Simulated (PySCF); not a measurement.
Spin states and ions at one geometry of HgF2(C2H4)

PySCF 2.14.0, RKS B3LYP, Hg def2-SVP with ECP60, F def2-SVP, C def2-SVP, H def2-SVP; non-relativistic Hamiltonian with scalar-relativistic core potentials where named; density fitting; no spin-orbit coupling; singlets restricted, open shells unrestricted. The geometry is relaxed for charge 0, singlet, vacuum:

```xyz
9

Hg    0.1867    0.2789    0.0000
F     1.9733   -0.4755    0.0000
F    -1.5861    1.0703    0.0000
C    -1.4501   -2.5076    0.6689
C    -1.4501   -2.5076   -0.6689
H    -2.1677   -1.9057    1.2366
H    -0.7432   -3.1146    1.2446
H    -2.1677   -1.9057   -1.2366
H    -0.7432   -3.1146   -1.2446
```

Energies count from the relaxed state; an electron taken off or put on is at rest in vacuum. Charges and spins are Mulliken's.

Q: Order these states by energy, lowest first.
A. charge +1, doublet, vacuum
B. charge 0, triplet, vacuum
C. charge -1, doublet, vacuum
D. charge 0, singlet, vacuum

A: D (0.00 eV), C (0.22 eV), B (4.37 eV), A (10.64 eV).

Q: How do charge and spin on the first atom follow?

A: 
```csv
state,spin squared,charge on Hg1 (e),spin on Hg1 (e),dipole about the centre of mass (D)
"charge 0, singlet, vacuum",0.00,0.77,0.00,1.11
"charge 0, triplet, vacuum",2.01,0.76,0.06,1.01
"charge +1, doublet, vacuum",0.75,0.88,0.06,10.59
"charge -1, doublet, vacuum",0.75,0.01,0.70,2.40
```

With an electron taken off (doublet) the charges change, summed by element, by Hg +0.12 e, F +0.14 e, C +0.29 e, H +0.45 e. The vertical ionisation energy is 10.64 eV, against −ε(HOMO) = 8.11 eV of the relaxed state. The level lies 2.5 eV too high, as is usual for semilocal functionals and global hybrids, which keep a self-interaction error.

With an electron put on (doublet) the charges change, summed by element, by Hg -0.76 e, F -0.18 e, C +0.08 e, H -0.15 e. The vertical electron affinity is -0.22 eV, against −ε(LUMO) = 2.25 eV of the relaxed state. The basis has no diffuse functions, which an added electron needs. The added electron's level lies above zero.

Open shells may have lower solutions than those found.

Some metal–ligand contacts ended over 25 % longer than in the template from which the work began, so those ligands are loosely bound or lost. A frequency check found unstable modes (1, the lowest at -34 cm⁻¹), so the relaxed geometry is a saddle point, or these are noise.

Timing: 5 timed runs behind this (inputs of 9 atoms) needed 5.2 to 41 s of wall time each (median 7.3 s), on 2 threads of Arm Neoverse V1. The hosts were shared with other jobs.
